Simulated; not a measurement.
Species: Pa II. Configuration: [Rn] 5f2 7s2. Calculated with a radial shooting solver on a logarithmic mesh with Libxc functionals: scalar-relativistic Kohn-Sham, PBEsol, spin-polarised, spherical densities, finite nucleus; open shells are filled with parallel spins first (spin-orbit coupling, left out, can overturn this in heavy ions); Fermi nuclear charge, rms radius 5.6995 fm.

Unscreened Slater integrals over Kohn-Sham orbitals (cm^-1). They are taken over the spin-up orbitals.

\begin{tabular}{lr}
integral & value \\ \hline
F0(7s,7s) & 53055 \\
F0(7s,5f) & 65740 \\
G3(7s,5f) & 5610.7 \\
F0(7s,6p) & 64379 \\
G1(7s,6p) & 6651.5 \\
F0(7s,6s) & 65960 \\
G0(7s,6s) & 2868.6 \\
F0(5f,5f) & 130950 \\
F2(5f,5f) & 63677 \\
F4(5f,5f) & 40956 \\
F6(5f,5f) & 29829 \\
F0(5f,6p) & 115200 \\
F2(5f,6p) & 54174 \\
G2(5f,6p) & 40552 \\
G4(5f,6p) & 29149 \\
F0(5f,6s) & 130130 \\
G3(5f,6s) & 44322 \\
F0(6p,6p) & 107110 \\
F2(6p,6p) & 58585 \\
F0(6p,6s) & 116790 \\
G1(6p,6s) & 73025 \\
F0(6s,6s) & 131050 \\
\end{tabular}

Derived for the open shells (J is the average intra-shell exchange parameter used in DFT+U). 5f: F4/F2 = 0.643, F6/F2 = 0.468, J = (286 F2 + 195 F4 + 250 F6)/6435 = 5230 cm^-1.

Cost: the run behind this needed 0.34 s on one thread (processor not recorded).
